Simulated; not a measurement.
Pd19C (started as a model of: CPd19 tetrahedron). Charge 0, multiplicity 1. Geometry r2SCAN-D4/def2-SVP; atoms count from 1.

```xyz
20

C     3.214   -0.929    0.509
Pd    2.980   -0.886   -1.323
Pd    1.090   -0.277   -3.006
Pd   -0.839    0.464   -4.610
Pd    2.998    0.680    1.377
Pd    1.209    1.096   -0.678
Pd   -0.592    1.843   -2.473
Pd    0.920    2.294    1.644
Pd   -0.715    3.096   -0.281
Pd   -0.874    4.101    2.116
Pd    2.173   -2.323    1.135
Pd    0.334   -1.537   -0.790
Pd   -1.590   -0.686   -2.442
Pd    0.435   -0.288    1.688
Pd   -1.520    0.647   -0.119
Pd   -1.554    1.595    2.283
Pd   -0.358   -2.860    1.410
Pd   -2.277   -1.912   -0.345
Pd   -2.109   -0.867    2.161
Pd   -2.923   -3.253    1.744
```

In the def2 sets Pd takes a core potential; there is no spin–orbit coupling. Single mean-field runs in def2-TZVP are fitted with def2-universal-jkfit. The restricted singlet is unstable towards broken spin symmetry in Hartree–Fock (as tested in another run); at PBE0-D4/def2-TZVP this wasn't settled. Another isomer (singlet) lies 2.17 eV lower at PBE0-D4/def2-TZVP; other spin states weren't run for this one.

Q: Estimate the Mulliken populations from the PBE0/def2-TZVP orbitals of the program.

A: 
```json
{"atom": "C1", "charge (e)": "-0.11", "d electrons": "–"}
{"atom": "Pd2", "charge (e)": "0.03", "d electrons": "8.96"}
{"atom": "Pd3", "charge (e)": "-0.22", "d electrons": "9.29"}
{"atom": "Pd4", "charge (e)": "-0.10", "d electrons": "9.39"}
{"atom": "Pd5", "charge (e)": "0.06", "d electrons": "8.95"}
{"atom": "Pd6", "charge (e)": "0.37", "d electrons": "9.18"}
{"atom": "Pd7", "charge (e)": "-0.09", "d electrons": "9.23"}
{"atom": "Pd8", "charge (e)": "-0.16", "d electrons": "9.34"}
{"atom": "Pd9", "charge (e)": "-0.21", "d electrons": "9.23"}
{"atom": "Pd10", "charge (e)": "-0.02", "d electrons": "9.46"}
{"atom": "Pd11", "charge (e)": "0.03", "d electrons": "8.96"}
{"atom": "Pd12", "charge (e)": "0.43", "d electrons": "9.21"}
{"atom": "Pd13", "charge (e)": "-0.13", "d electrons": "9.18"}
{"atom": "Pd14", "charge (e)": "0.37", "d electrons": "9.18"}
{"atom": "Pd15", "charge (e)": "0.52", "d electrons": "9.13"}
{"atom": "Pd16", "charge (e)": "-0.21", "d electrons": "9.23"}
{"atom": "Pd17", "charge (e)": "-0.22", "d electrons": "9.29"}
{"atom": "Pd18", "charge (e)": "-0.13", "d electrons": "9.18"}
{"atom": "Pd19", "charge (e)": "-0.09", "d electrons": "9.23"}
{"atom": "Pd20", "charge (e)": "-0.10", "d electrons": "9.39"}
```
Mulliken values depend strongly on the basis.

Q: And the Mayer bond orders between heavy atoms (over 0.3)?

A: C1–Pd2 0.92 (1.85 Å); C1–Pd5 0.94 (1.84 Å); C1–Pd11 0.92 (1.85 Å); Pd2–Pd3 0.48 (2.60 Å); Pd2–Pd5 0.30 (3.12 Å); Pd2–Pd11 0.37 (2.96 Å); Pd3–Pd4 0.40 (2.62 Å); Pd4–Pd7 0.47 (2.56 Å); Pd4–Pd13 0.44 (2.57 Å); Pd5–Pd8 0.43 (2.64 Å); Pd5–Pd11 0.30 (3.12 Å); Pd7–Pd9 0.48 (2.53 Å); Pd8–Pd9 0.31 (2.65 Å); Pd8–Pd10 0.36 (2.59 Å); Pd8–Pd16 0.31 (2.65 Å); Pd9–Pd10 0.45 (2.60 Å); Pd9–Pd15 0.34 (2.58 Å); Pd10–Pd16 0.45 (2.60 Å); Pd11–Pd17 0.48 (2.60 Å); Pd13–Pd18 0.61 (2.53 Å); Pd15–Pd16 0.34 (2.58 Å); Pd16–Pd19 0.48 (2.53 Å); Pd17–Pd20 0.40 (2.62 Å); Pd18–Pd20 0.44 (2.56 Å); Pd19–Pd20 0.47 (2.56 Å).
